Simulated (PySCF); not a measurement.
Compound: C(GeH3)4, CH12Ge4.
Geometry (PBE0-D3(BJ)/def2-SVP, Å), atoms numbered from 1 in this order:
```xyz
17
CH12Ge4 angstrom
C     -0.002   -0.001    0.002
Ge     0.625    1.296   -1.339
Ge    -0.023   -1.805   -0.783
Ge     1.209    0.024    1.553
Ge    -1.819    0.485    0.582
H     -0.318    1.282   -2.558
H      2.050    0.925   -1.795
H      0.640    2.711   -0.726
H     -0.962   -1.831   -2.005
H     -0.524   -2.821    0.262
H      1.400   -2.194   -1.231
H      2.633   -0.366    1.109
H      0.719   -0.983    2.613
H      1.242    1.437    2.168
H     -1.804    1.892    1.212
H     -2.772    0.481   -0.630
H     -2.322   -0.533    1.625
```

Method used: TDDFT PBE0/def2-SVPD, vertical, gas phase, core orbitals frozen in the response in PySCF. The PBE0/def2-SVPD calculation is non-relativistic and has no spin–orbit coupling, an omission that weighs most on germanium.

Transition dipole moments from the ground state, in atomic units and in the frame of the coordinates above (overall signs are arbitrary), for the states with f of 0.002 or more among the lowest 6:

```json
{"state": "S1", "E (eV)": "7.098", "μx": "-0.105", "μy": "0.004", "μz": "0.223"}
{"state": "S2", "E (eV)": "7.100", "μx": "0.223", "μy": "-0.012", "μz": "0.105"}
{"state": "S3", "E (eV)": "7.104", "μx": "-0.013", "μy": "-0.247", "μz": "-0.002"}
{"state": "S4", "E (eV)": "7.498", "μx": "0.474", "μy": "-0.013", "μz": "-0.902"}
{"state": "S5", "E (eV)": "7.500", "μx": "0.896", "μy": "-0.094", "μz": "0.472"}
{"state": "S6", "E (eV)": "7.504", "μx": "-0.089", "μy": "-1.016", "μz": "-0.032"}
```

(1) Work out the oscillator strengths.

(2) Label these states by symmetry in Td.

(3) How is the summed strength of these states shared among x, y and z?

(4) What peak molar absorption coefficient would the strongest computed level give as a lone Gaussian band 0.3 eV wide at half height?

## Answers

(1) f = (2/3) ΔE |μ|² with ΔE in hartree (27.2114 eV).

```
state  |μ|² (au)  |μ| (D)      f
   S1      0.061     0.63  0.011
   S2      0.061     0.63  0.011
   S3      0.061     0.63  0.011
   S4      1.038     2.59  0.191
   S5      1.035     2.59  0.190
   S6      1.040     2.59  0.191
```

(2) Every allowed level is T2, three states with equal energy: S1/S2/S3, S4/S5/S6.

(3) (2/3) Σ ΔE μα² gives 0.201 for x, 0.202 for y and 0.201 for z, 0.604 in all.

(4) ε(max) = 2.175×10⁸ f / FWHM, with the width in cm⁻¹. S4/S5/S6 (f summed): 2.175×10⁸ × 0.5721 / 2420 ≈ 51000 L mol⁻¹ cm⁻¹.

S1/S2/S3 and S4/S5/S6 coincide within about 0.01 eV; within a degenerate level the directions of the single components are arbitrary.

The run took 6.0 min wall (with the writing of density and orbital grids) on one thread, Intel Xeon at 2.50 GHz (x86_64), shared host with 64 logical CPUs at a one-minute load of 63, and the process peaked at 1.4 GiB of memory.
